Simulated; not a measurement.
Geometry optimisation, DFT LDA, scalar-relativistic, plane waves, PAW.

Input:

```yaml
crystal:
  lattice:
    - [6.36, 0.0, 0.0]
    - [-3.18, 5.507922, 0.0]
    - [0.0, 0.0, 16.15]
  atoms:
    - { symbol: W, position: [0.0, 0.0, 0.1594427] }
    - { symbol: S, position: [0.3333333, 0.1666667, 0.2569659] }
    - { symbol: S, position: [0.3333333, 0.1666667, 0.0619195] }
    - { symbol: W, position: [0.0, 0.5, 0.1594427] }
    - { symbol: S, position: [0.3333333, 0.6666667, 0.2569659] }
    - { symbol: S, position: [0.3333333, 0.6666667, 0.0619195] }
    - { symbol: W, position: [0.5, 0.0, 0.1594427] }
    - { symbol: S, position: [0.8333333, 0.1666667, 0.2569659] }
    - { symbol: S, position: [0.8333333, 0.1666667, 0.0619195] }
    - { symbol: W, position: [0.5, 0.5, 0.1594427] }
    - { symbol: S, position: [0.8333333, 0.6666667, 0.2569659] }
    - { symbol: S, position: [0.8333333, 0.6666667, 0.0619195] }
    - { symbol: C, position: [0.1562697, 0.8425637, 0.2972136] }
    - { symbol: F, position: [0.3394254, 0.8943931, 0.3455108] }
    - { symbol: F, position: [-0.0268859, 0.7907344, 0.3455108] }
basis:
  ecutwfc: 420.0
kpoints:
  mp_grid: { grid: [2, 2, 1] }
hamiltonian:
  xc: lda
  pseudopotentials: { kind: paw, paw: { folder: soft_1 } }
scf:
  occupations: { method: gaussian, width: 0.02 }
  lower_state_search: "off"
relax:
  f_tol: 0.03
  max_steps: 60
  adjacent_minimum: "off"
```

Launched with:

```bash
$ dft run input.yaml --threads 2 --pin off --max-ram 5120MiB --backend cpu --events-out ev --progress --plain --runs-dir out
```

Question: Where does it end, and by what steps?

Answer: The run converged. Limits of this set-up: coarse k mesh, slab without dipole correction, no dispersion correction for a molecule that may bind weakly, PAW files made for another functional. After 12 steps the energy has fallen by 9.737 eV; F15 moved furthest, 1.57 Å. The start is strongly strained (largest force component 13 eV/Å), so its close contacts needn't be bonds. Parted: S2–C13 (1.90 → 2.48 Å), S5–C13 (2.05 → 3.12 Å), S11–C13 (1.90 → 3.12 Å), S11–F15 (1.66 → 3.49 Å).

```
step  energy less start (eV)  largest force component (eV/Å)  accepted
   0                  0.0000                          13.207       yes
   1                 -3.8787                           8.503       yes
   2                 -6.8994                           3.454       yes
   3                 -8.3281                           2.792       yes
   4                 -9.0935                           1.421       yes
   5                 -9.4293                           0.502       yes
   6                 -9.5966                           0.328       yes
   7                 -9.6982                           0.177       yes
   8                 -9.7158                           0.537       yes
   9                 -9.7302                           0.276       yes
  10                 -9.7355                           0.106       yes
  11                 -9.7366                           0.075       yes
  12                 -9.7371                           0.007       yes
```

```xyz
15
Lattice="6.3600 0.0000 0.0000 -3.1800 5.5079 0.0000 0.0000 0.0000 16.1500" Properties=species:S:1:pos:R:3
W -0.016 -0.192 2.310
S 1.575 0.738 3.826
S 1.575 0.722 0.764
W -1.605 2.571 2.307
S -0.006 3.477 3.841
S -0.024 3.492 0.757
W 3.165 -0.192 2.310
S 4.755 0.734 3.849
S 4.755 0.731 0.771
W 1.575 2.575 2.277
S 3.156 3.476 3.841
S 3.173 3.492 0.757
C -1.613 5.057 6.005
F -0.595 5.571 6.636
F -2.664 5.538 6.608
```

Whether the end is a true minimum wasn't checked by a vibrational analysis.

Time of the run: 45 s on 2 threads of Arm Neoverse V2, with other jobs on the host, peak memory 0.83 GiB.
